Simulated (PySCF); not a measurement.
Isomers of C6H11N, one GFN2-xTB conformer each. Single-point energies are computed at PBE0/pcSseg-1 (PySCF, gas phase, no added dispersion term), electronic only.

```
            SMILES  GFN2-xTB relative energy (kJ/mol)
        CCN1CC=CC1                                0.0
 C/N=C1\CC[C@@H]1C                                4.8
C1CC([C@@H]2CN2)C1                               49.2
       C=CCN(C)C=C                               97.5
```

Conformers: `[CH3:1][CH2:2][N:3]1[CH2:4][CH:5]=[CH:6][CH2:7]1` with C1–C2–N3–C4 66°, C2–N3–C4–C5 147°, N3–C4–C5–C6 -11°, C5–C6–C7–N3 11°, C2–N3–C7–C6 -148°; `[CH2:1]1[CH2:2][CH:3]([C@@H:4]2[CH2:5][NH:6]2)[CH2:7]1` with C2–C3–C4–C5 -96°, C7–C1–C2–C3 9°, C1–C2–C3–C4 -128°, C3–C4–C5–N6 -110°, C2–C3–C7–C1 9°; `[CH2:1]=[CH:2][CH2:3][N:4]([CH3:5])[CH:6]=[CH2:7]` with C1–C2–C3–N4 124°, C2–C3–N4–C5 -66°, C3–N4–C6–C7 -156°.

**Question.** What does PBE0/pcSseg-1 give for the same structures?

**Answer.** 
```json
{"SMILES": "CCN1CC=CC1", "PBE0/pcSseg-1 E (Eh)": "-289.58744", "PBE0/pcSseg-1 (kJ/mol)": "0.0", "GFN2-xTB (kJ/mol)": "0.0", "point group": "C1"}
{"SMILES": "C/N=C1\\CC[C@@H]1C", "PBE0/pcSseg-1 E (Eh)": "-289.58258", "PBE0/pcSseg-1 (kJ/mol)": "12.8", "GFN2-xTB (kJ/mol)": "4.8", "point group": "C1"}
{"SMILES": "C=CCN(C)C=C", "PBE0/pcSseg-1 E (Eh)": "-289.56279", "PBE0/pcSseg-1 (kJ/mol)": "64.7", "GFN2-xTB (kJ/mol)": "97.5", "point group": "C1"}
{"SMILES": "C1CC([C@@H]2CN2)C1", "PBE0/pcSseg-1 E (Eh)": "-289.55646", "PBE0/pcSseg-1 (kJ/mol)": "81.4", "GFN2-xTB (kJ/mol)": "49.2", "point group": "C1"}
```

Both levels put the same isomer lowest; measured from each level's own lowest isomer, the values differ by up to 32.8 kJ/mol (C=CCN(C)C=C: 97.5 against 64.7). As drawn, the lowest has a C=C bond outside aromatic rings, which the highest lacks; the highest has a three-membered ring, a four-membered ring and an N–H bond, which the lowest lacks.

**Question.** Which frontier levels, dipoles and rotational constants go with these structures?

**Answer.** 
```csv
SMILES,"HOMO (eV, PBE0/pcSseg-1)",LUMO (eV),dipole (D),"A, B, C (MHz)"
CCN1CC=CC1,-5.84,0.56,0.69,"6326, 1896, 1548"
C/N=C1\CC[C@@H]1C,-6.67,0.15,1.60,"4466, 2020, 1515"
C=CCN(C)C=C,-5.64,0.16,1.42,"5339, 1525, 1409"
C1CC([C@@H]2CN2)C1,-6.78,1.21,1.76,"6899, 1659, 1456"
```

**Question.** As an exercise, what shares would exp(−E/RT) give at 2000 K from these electronic energies alone (no entropy, no degeneracies)?

**Answer.** RT = 16.629 kJ/mol: CCN1CC=CC1 67.0 %, C/N=C1\CC[C@@H]1C 31.1 %, C=CCN(C)C=C 1.4 %, C1CC([C@@H]2CN2)C1 0.5 %.

Cost: 4 timed runs behind this (PBE0/pcSseg-1 NMR shielding; inputs of 18 atoms) took 17 to 29 s of wall time each, on one thread of various AMD EPYC, Arm Neoverse and Intel Xeon processors. The hosts were shared with other jobs.
